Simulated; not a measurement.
Program: an electronic-structure code.

The input (input.yaml):

```yaml
crystal:
  periodic: [false, false, false]
  atoms:
    - { symbol: Al, position_ang: [-2.340373, 1.043066, 0.82413] }
    - { symbol: "N", position_ang: [-1.188873, 0.277749, -0.358216] }
    - { symbol: Si, position_ang: [0.083542, -0.954192, 0.011577] }
    - { symbol: Si, position_ang: [2.268367, -0.182382, -0.521743] }
    - { symbol: H, position_ang: [-3.381606, 2.124456, 0.228068] }
    - { symbol: H, position_ang: [-2.220303, 0.586149, 2.365139] }
    - { symbol: H, position_ang: [-1.244846, 0.556882, -1.343462] }
    - { symbol: H, position_ang: [-0.173002, -2.259009, -0.730576] }
    - { symbol: H, position_ang: [-0.020211, -1.230735, 1.496483] }
    - { symbol: H, position_ang: [3.306085, -1.252899, -0.241622] }
    - { symbol: H, position_ang: [2.621017, 1.045593, 0.292943] }
    - { symbol: H, position_ang: [2.367203, 0.190122, -1.988721] }
basis:
  gaussian: { orbitals: "6-31G" }
hamiltonian:
  xc: pbe
neb:
  order_check: false
  images: 7
  f_tol: 0.05
  max_iterations: 8
  final_atoms:
    - { symbol: Al, position_ang: [-2.49759202, 0.30180809, -0.99664744] }
    - { symbol: "N", position_ang: [-1.34962713, 0.45143719, 0.8651143] }
    - { symbol: Si, position_ang: [-0.09884993, -0.8738316, 0.43749633] }
    - { symbol: Si, position_ang: [1.83670157, 0.13749869, -0.4616472] }
    - { symbol: H, position_ang: [-0.92702608, 0.64010767, -1.67746457] }
    - { symbol: H, position_ang: [-0.94114531, 1.39177689, 0.94327327] }
    - { symbol: H, position_ang: [-1.93014316, 0.25620541, 1.68813111] }
    - { symbol: H, position_ang: [-0.90929549, -1.74410847, -0.52485801] }
    - { symbol: H, position_ang: [0.12586497, -1.71360415, 1.68572558] }
    - { symbol: H, position_ang: [2.07196565, -0.33069235, -1.87537631] }
    - { symbol: H, position_ang: [3.05509282, -0.20905742, 0.37780742] }
    - { symbol: H, position_ang: [1.64105411, 1.63726003, -0.42755447] }
  initial_path:
    images:
      - { positions_ang: [[-2.340373, 1.043066, 0.82413], [-1.188873, 0.277749, -0.358216], [0.083542, -0.954192, 0.011577], [2.268367, -0.182382, -0.521743], [-3.381606, 2.124456, 0.228068], [-2.220303, 0.586149, 2.365139], [-1.244846, 0.556882, -1.343462], [-0.173002, -2.259009, -0.730576], [-0.020211, -1.230735, 1.496483], [3.306085, -1.252899, -0.241622], [2.621017, 1.045593, 0.292943], [2.367203, 0.190122, -1.988721]] }
      - { positions_ang: [[-2.40870497, 0.90492475, 0.77116357], [-1.11980472, 0.42065409, -0.29124751], [0.06215767, -0.87885318, 0.03806458], [2.24780572, -0.21867291, -0.54344251], [-3.51993636, 1.77323468, 0.08176702], [-2.02517622, 0.64407606, 2.05370292], [-1.04422839, 0.81280189, -0.87653677], [-0.26792686, -2.12652789, -0.70695265], [0.00486477, -1.17268315, 1.5230641], [3.20202211, -1.33365406, -0.28223239], [2.64765249, 0.97186593, 0.2625426], [2.29827478, 0.14763379, -1.99589295]] }
      - { positions_ang: [[-2.47703695, 0.76678351, 0.71819714], [-1.05073644, 0.56355918, -0.22427901], [0.04077334, -0.80351435, 0.06455216], [2.22724443, -0.25496383, -0.56514202], [-3.65826671, 1.42201336, -0.06453395], [-1.83004945, 0.70200313, 1.74226685], [-0.84361078, 1.06872178, -0.40961155], [-0.36285172, -1.99404678, -0.68332931], [0.02994053, -1.1146313, 1.5496452], [3.09795921, -1.41440913, -0.32284278], [2.67428798, 0.89813885, 0.2321422], [2.22934655, 0.10514557, -2.00306491]] }
      - { positions_ang: [[-2.54536892, 0.62864226, 0.66523071], [-0.98166816, 0.70646428, -0.15731052], [0.01938901, -0.72817553, 0.09103974], [2.20668315, -0.29125474, -0.58684154], [-3.79659707, 1.07079203, -0.21083493], [-1.63492267, 0.75993019, 1.43083077], [-0.64299318, 1.32464167, 0.05731368], [-0.45777658, -1.86156566, -0.65970596], [0.0550163, -1.05657944, 1.5762263], [2.99389632, -1.49516419, -0.36345317], [2.70092347, 0.82441178, 0.20174179], [2.16041833, 0.06265736, -2.01023686]] }
      - { positions_ang: [[-2.6137009, 0.49050101, 0.61226428], [-0.91259988, 0.84936937, -0.09034203], [-0.00199532, -0.65283671, 0.11752731], [2.18612186, -0.32754566, -0.60854105], [-3.93492742, 0.71957071, -0.3571359], [-1.4397959, 0.81785726, 1.11939469], [-0.44237557, 1.58056156, 0.5242389], [-0.55270144, -1.72908455, -0.63608262], [0.08009207, -0.99852759, 1.6028074], [2.88983343, -1.57591926, -0.40406357], [2.72755896, 0.7506847, 0.17134139], [2.09149011, 0.02016915, -2.01740882]] }
      - { positions_ang: [[-2.58467368, 0.44332778, 0.21003635], [-1.02185669, 0.74988632, 0.14852206], [-0.02620897, -0.70808543, 0.19751957], [2.09876679, -0.21128457, -0.57181759], [-3.18295208, 0.69970495, -0.68721807], [-1.31513325, 0.96133717, 1.07536434], [-0.81431747, 1.24947252, 0.81521195], [-0.64184996, -1.73284053, -0.60827647], [0.09153529, -1.17729673, 1.62353694], [2.68536648, -1.26461253, -0.77189175], [2.80944243, 0.51074917, 0.2229579], [1.97888111, 0.42444187, -1.61994523]] }
      - { positions_ang: [[-2.55564646, 0.39615455, -0.19219158], [-1.1311135, 0.65040328, 0.38738614], [-0.05042263, -0.76333415, 0.27751182], [2.01141172, -0.09502348, -0.53509413], [-2.43097675, 0.67983919, -1.01730024], [-1.1904706, 1.10481708, 1.03133398], [-1.18625936, 0.91838349, 1.106185], [-0.73099847, -1.73659651, -0.58047032], [0.10297852, -1.35606587, 1.64426649], [2.48089954, -0.9533058, -1.13971994], [2.89132589, 0.27081364, 0.27457441], [1.86627211, 0.82871459, -1.22248164]] }
      - { positions_ang: [[-2.52661924, 0.34898132, -0.59441951], [-1.24037032, 0.55092024, 0.62625022], [-0.07463628, -0.81858287, 0.35750408], [1.92405665, 0.0212376, -0.49837066], [-1.67900141, 0.65997343, -1.34738241], [-1.06580796, 1.24829699, 0.98730363], [-1.55820126, 0.58729445, 1.39715806], [-0.82014698, -1.74035249, -0.55266416], [0.11442174, -1.53483501, 1.66499603], [2.27643259, -0.64199908, -1.50754812], [2.97320936, 0.03087811, 0.32619091], [1.75366311, 1.23298731, -0.82501806]] }
      - { positions_ang: [[-2.49759202, 0.30180809, -0.99664744], [-1.34962713, 0.45143719, 0.8651143], [-0.09884993, -0.8738316, 0.43749633], [1.83670157, 0.13749869, -0.4616472], [-0.92702608, 0.64010767, -1.67746457], [-0.94114531, 1.39177689, 0.94327327], [-1.93014316, 0.25620541, 1.68813111], [-0.90929549, -1.74410847, -0.52485801], [0.12586497, -1.71360415, 1.68572558], [2.07196565, -0.33069235, -1.87537631], [3.05509282, -0.20905742, 0.37780742], [1.64105411, 1.63726003, -0.42755447]] }
  n_images: 5
```

Command:

```bash
$ dft run input.yaml --threads 1 --pin off --max-ram 2048MiB --backend cpu --events-out ev --progress --plain --runs-dir out
```

What does the program answer?

The program refused the input.

```
Error: YAML parse error: error: line 49 column 3: unknown field `n_images`, expected one of images, spring, climbing, order_check, relax_end_points, f_tol, exx_force_gate, max_iterations, max_displacement, density_extrapolation, optimiser, initial_path, freeze_fraction, magnetization_jump, magnetization_bend, levels_near_fermi, parallel_images, constraints, final_atoms
  --> <input>:49:3
   |
47 |       - { positions_ang: [[-2.52661924, 0.34898132, -0.59441951], […
48 |       - { positions_ang: [[-2.49759202, 0.30180809, -0.99664744], […
49 |   n_images: 5
   |   ^ unknown field `n_images`, expected one of images, spring, climbing, order_check, relax_end_points, f_tol, exx_force_gate, max_iterations, max_displacement, density_extrapolation, optimiser, initial_path, freeze_fraction, magnetization_jump, magnetization_bend, levels_near_fermi, parallel_images, constraints, final_atoms
```

The PBE/6-31G path search behind this (12 atoms in its input) lasted 0.03 s of wall time on one thread of Arm Neoverse V1. The host was shared with other jobs. The program was a development build.
